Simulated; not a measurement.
Consider the ligand exchange at the Sn–Cl bond: `C[S][Sn][Cl]` + CH₃OH → `C[O][Sn][S]C` + HCl.

Gas-phase electronic energies from the program, PBE0-D4/def2-TZVP geometries. CBS: MP2 limit from def2 TZ/QZ plus the TZ coupled-cluster correction, frozen cores. This one scheme is used for every species. DFT in def2-TZVPP. B3LYP here is the variant with VWN-RPA as its local correlation; programs differ in this. def2 core potentials past Kr. For Sn outer-core shells are correlated without core-valence functions, which leaves a few kJ/mol of doubt a bond. Each species was taken in one conformer, which may not be the lowest.

```json
{"level": "revPBE-D4", "ΔE (kJ/mol)": "82.1"}
{"level": "r2SCAN-D4", "ΔE (kJ/mol)": "85.9"}
{"level": "B3LYP-D4", "ΔE (kJ/mol)": "85.2"}
{"level": "r2SCAN", "ΔE (kJ/mol)": "87.4"}
{"level": "r2SCAN0", "ΔE (kJ/mol)": "93.4"}
{"level": "HF/def2-SVP", "ΔE (kJ/mol)": "106.3"}
{"level": "MP2/def2-QZVPP", "ΔE (kJ/mol)": "82.0"}
{"level": "CCSD/CBS(def2)", "ΔE (kJ/mol)": "84.8"}
```

(1) What does CCSD(T)/CBS give? (An estimate is asked.)

Largest T1 diagnostic among the species: 0.016.

Results:

(1) The program gave: +81.9 kJ/mol. The listed levels differ from it by 0.2, 4.0, 3.3, 5.5, 11.5, 24.4, 0.1, 2.9 kJ/mol.

From PBE to PBE0 (25 % exact exchange), in def2-TZVPP and without D4, ΔE moves by +5.9 kJ/mol. In def2-TZVPP, CCSD(T) changes the Hartree–Fock value by −22.8 kJ/mol (the triples alone add −2.9 kJ/mol) and MP2 changes it by −20.8 kJ/mol. Leaving LDA and LC-ωPBE aside and taking each functional with its dispersion term where it has one, the values, not all of them listed here, spread over 13.3 kJ/mol, from BLYP-D4 to HSE06-D4. LDA lies −6.5 kJ/mol from PBE without D4.

CCSD(T)/CBS has its own doubt, a few kJ/mol and more with outer-core shells, so smaller differences from it don't rank the levels.

Wall-clock times of runs on species here (2 to 11 atoms): BLYP-D4/def2-TZVPP single point (4 runs), 0.2 to 5.5 s each; PBE0-D4/def2-TZVPP single point (4 runs), 0.2 to 7.5 s each; B3LYP-D4/def2-TZVPP single point (4 runs), 0.25 to 10 s each; PBE0-D4/def2-TZVP vibrational analysis (2 runs), 1.5 to 29 s each. They ran on 2 threads (processor not recorded). The program was a development build.
